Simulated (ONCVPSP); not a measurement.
# Building the ONCV potential for samarium (Sm) (PBE, scalar-relativistic).

The input file (ONCVPSP 4.0.1):

```
# ATOM AND REFERENCE CONFIGURATION
# atsym  z   nc   nv     iexc    psfile
  Sm 62.00   10    4        4      upf
#
#   n    l    f
    1    0    2.00
    2    0    2.00
    2    1    6.00
    3    0    2.00
    3    1    6.00
    3    2   10.00
    4    0    2.00
    4    1    6.00
    4    2   10.00
    4    3    5.00
    5    0    2.00
    5    1    6.00
    5    2    1.00
    6    0    2.00
#
# PSEUDOPOTENTIAL AND OPTIMIZATION
# lmax
    2
#
#   l,   rc,      ep,       ncon, nbas, qcut
    0    2.20    0.00    4    9    6.80
    1    2.75    0.00    4    9    6.10
    2    0.75    0.00    3    8   12.60
#
# LOCAL POTENTIAL
# lloc, lpopt,  rc(5),   dvloc0
    4    3    0.70    0.00
#
# VANDERBILT-KLEINMAN-BYLANDER PROJECTORs
# l, nproj, debl
    0    3    2.70
    1    2    3.00
    2    2    3.60
#
# MODEL CORE CHARGE
# icmod, fcfact, rcfact
    3    2.50    1.35
#
# LOG DERIVATIVE ANALYSIS
# epsh1, epsh2, depsh
   -3.00    5.00    0.02
#
# OUTPUT GRID
# rlmax, drl
    6.00    0.01
#
# TEST CONFIGURATIONS
# ncnf
    4
# nvcnf
#   n    l    f
    4
    5    0    2.00
    5    1    6.00
    5    2    1.00
    6    0    1.00
#
    4
    5    0    2.00
    5    1    6.00
    5    2    1.00
    6    0    0.00
#
    4
    5    0    2.00
    5    1    6.00
    5    2    0.00
    6    0    0.00
#
    5
    5    0    2.00
    5    1    6.00
    5    2    1.00
    6    0    1.00
    6    1    1.00
#
```

Command:

```bash
oncvpsp.x < Sm.dat > Sm.out
```

Output (shortened: citation, most of the input echo, consistency checks and plot data are left out):

```
[... start of the log left out ...]
         0.00001     0.00027      454.43

Calculating optimized projector #   2

 for l=   2

    Fraction of norm inside rc  0.032961
    Optimizing pswf for qcut=  12.58 a_B^-1,  ecut=  79.13 Ha
    Residual kinetic energy error=  1.30D-03 Ha

    Energy error per electron        Cutoff
         Ha          eV             Ha
         0.01000     0.27211       64.76
         0.00100     0.02721       80.95
         0.00010     0.00272      140.49
         0.00001     0.00027      547.36

Construct Vanderbilt / Kleinmman-Bylander projectors

B matrix Hermiticity error, ll=   0
   1   2    1.2264E-04
   1   3    4.3503E-04
   2   3   -1.0659E-04

  Orthonormal projector coefficients  2.2121E+01  2.6524E+00  7.1092E-01

B matrix Hermiticity error, ll=   1
   1   2    2.4330E-04

  Orthonormal projector coefficients  1.4618E+01  8.2528E-01

B matrix Hermiticity error, ll=   2
   1   2    2.3132E-04

  Orthonormal projector coefficients  4.4641E+01  5.7938E+00
oncvpsp: lschvkbb ERROR   3   2 100
```

The run stopped because the bound-state solver with the separable projectors failed.

The run took about 3 s on one core of a shared server CPU.
